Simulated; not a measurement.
Correlation energies from several functionals, in hartree. Species: Ac3+ [Rn]; Cf83+ [Ne] 3s2 3p3. Method: non-relativistic Kohn-Sham, exchange-only B88, spin-polarised, spherical densities, point nucleus; computed with a radial shooting solver on a logarithmic mesh with Libxc functionals. Every spin shell is full or empty, so the densities are truly spherical. Functionals are evaluated on that one density, not self-consistently.

\begin{tabular}{lrr}
functional & Ac3+ & Cf83+ \\ \hline
PW92 & -9.1854 & -2.0683 \\
VWN5 & -9.2217 & -2.0734 \\
PZ & -9.1967 & -2.0640 \\
Wigner & -4.6731 & -0.76221 \\
Chachiyo & -9.0899 & -2.0460 \\
PBE & -5.4244 & -0.66743 \\
PBEsol & -6.0642 & -0.80452 \\
LYP & -4.7389 & -0.78493 \\
P86 & -6.0960 & -1.3184 \\
PW91 & -5.8199 & -0.84984 \\
TPSS & -5.4220 & -0.67478 \\
revTPSS & -5.4647 & -0.68155 \\
SCAN & -5.4468 & -0.69911 \\
r2SCAN & -5.4682 & -0.70560 \\
Tao-Mo & -5.3079 & -0.62605 \\
\end{tabular}

Timing: of two timed runs behind this, the shorter took 0.16 s of wall time and the longer 0.43 s, on one thread (processor not recorded).
